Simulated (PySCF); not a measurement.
Lr (lawrencium, neutral) across methods

[Rn] 5f14 6d1 7s1 7p1, one real determinant (an excited configuration). Calculation: PySCF 2.14, in cc-pVDZ-X2C (9s8p6d4f1g, 100 functions); scalar relativity by spin-free X2C-1e. The B2PLYP total includes its PT2 part (frozen core); its orbital energies are those of the SCF part.

```
method  E (hartree)  mean ε 7s α (eV)  mean ε 6d α (eV)  mean ε 7p α (eV)  Σ⟨r²⟩ (bohr²)   ⟨S²⟩
   PBE    -37534.83            -6.476            -2.963            -2.204          98.33  3.751
PBEsol    -37524.82            -6.540            -2.960            -2.200          98.04  3.751
 M06-L    -37531.17            -6.359            -2.668            -2.165          99.61  3.751
   LDA    -37512.90            -6.696            -3.011            -2.217          97.84  3.751
r2SCAN    -37532.83            -6.618            -3.289            -2.280          98.11  3.752
  PBE0    -37533.28            -7.211            -3.826            -2.733          98.29  3.751
B2PLYP    -37530.60            -7.765            -4.489            -3.040          98.84  3.752
```

(1) Estimate the same row for UHF.

⟨L²⟩ = 8.00 against 12 for a pure F term, so this real determinant mixes terms. Spin-orbit coupling, absent here, splits the open shell strongly.

Answers

(1) E (hartree) = -37522.05639; mean ε 7s α (eV) = -8.928; mean ε 6d α (eV) = -5.926; mean ε 7p α (eV) = -4.067; Σ⟨r²⟩ (bohr²) = 99.98; ⟨S²⟩ = 3.754.
